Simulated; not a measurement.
Computed with an electronic-structure code on PBE0-D4/def2-TZVP structures; ΔE is electronic, products minus reactants. CCSD(T)/CBS adds triple-zeta CCSD(T) − MP2 to the extrapolated MP2 energy (def2 sets, frozen cores). Functionals use def2-TZVPP. B3LYP here is the variant with VWN-RPA as its local correlation; programs differ in this. For Ge outer-core shells are correlated without core-valence functions, which leaves a few kJ/mol of doubt a bond. Scalar relativity is left out up to krypton. Each species was taken in one conformer, which may not be the lowest.

`N=C(F)[SiH2][GeH3]` + `N=C=CO` → `N=C=C[SiH2][GeH3]` + `N=C(O)F`  (formal exchange of groups at the Si–C bond)

```json
{"level": "PBE0-D4", "ΔE (kJ/mol)": "-138.6"}
{"level": "B3LYP-D4", "ΔE (kJ/mol)": "-129.0"}
{"level": "ωB97X-V", "ΔE (kJ/mol)": "-133.5"}
{"level": "B2PLYP", "ΔE (kJ/mol)": "-133.7"}
{"level": "PBE0", "ΔE (kJ/mol)": "-138.0"}
{"level": "SCS-MP2/def2-TZVPP", "ΔE (kJ/mol)": "-136.7"}
{"level": "CCSD(T)/def2-TZVPP", "ΔE (kJ/mol)": "-130.9"}
{"level": "HF/def2-QZVPP", "ΔE (kJ/mol)": "-147.6"}
```

(1) What does CCSD(T)/CBS give? (Estimate.)

Largest T1 diagnostic among the species: 0.014.

Results:

(1) The program gave: -127.7 kJ/mol. The listed levels differ from it by -10.9, -1.3, -5.8, -6.0, -10.3, -9.0, -3.2, -19.9 kJ/mol.

From PBE to PBE0 (25 % exact exchange), in def2-TZVPP and without D4, ΔE moves by −11.5 kJ/mol. In def2-TZVPP, CCSD(T) changes the Hartree–Fock value by +18.1 kJ/mol (the triples alone add +1.6 kJ/mol) and MP2 changes it by +4.0 kJ/mol.

CCSD(T)/CBS has its own doubt, a few kJ/mol and more with outer-core shells, so smaller differences from it don't rank the levels.

Wall-clock times of runs on species here (6 to 12 atoms): PBE0-D4/def2-TZVPP single point (4 runs), 1.2 to 4.2 s each; wB97X-V/def2-TZVPP single point (4 runs), 3.7 to 11 s each; PBE0-D4/def2-TZVP relaxation (4 runs), 15 to 83 s each; CCSD(T)/def2-TZVPP single point (4 runs), 21 s to 6.1 min each. They ran on 2 to 4 threads of various Arm Neoverse and Intel Xeon processors. The hosts were shared with other jobs. The program was a development build.
